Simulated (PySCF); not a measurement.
Nuclear repulsion and electron count by hand

System: HGe, charge +1, singlet, at a GFN2-xTB geometry (a state made from the parent by changing its charge). Level: R2SCAN/def2-SVPD (PySCF). Sums are taken with unrounded values, so a last digit can differ.

Coordinates (Å):

```
atom        x        y         z
----  -------  -------  --------
Ge1   0.00000  0.00000  -0.04941
H2    0.00000  0.00000   1.58114
```

Question: Work out the nuclear repulsion energy and the numbers of alpha and beta electrons.

Answer: In atomic units each pair adds Z_i Z_j / r_ij, with r in bohr (1 bohr = 0.529177 Å).
| pair | r (Å) | r (bohr) | Z_i Z_j | term (Eh) |
|---|---|---|---|---|
| Ge1-H2 | 1.6306 | 3.0813 | 32 | 10.3852 |
The sum is 10.3852 Eh; PySCF gives 10.3852 Eh. The atomic numbers add up to 33, so at charge +1 there are 32 electrons; multiplicity 1 means 0 unpaired, so 16 alpha and 16 beta.
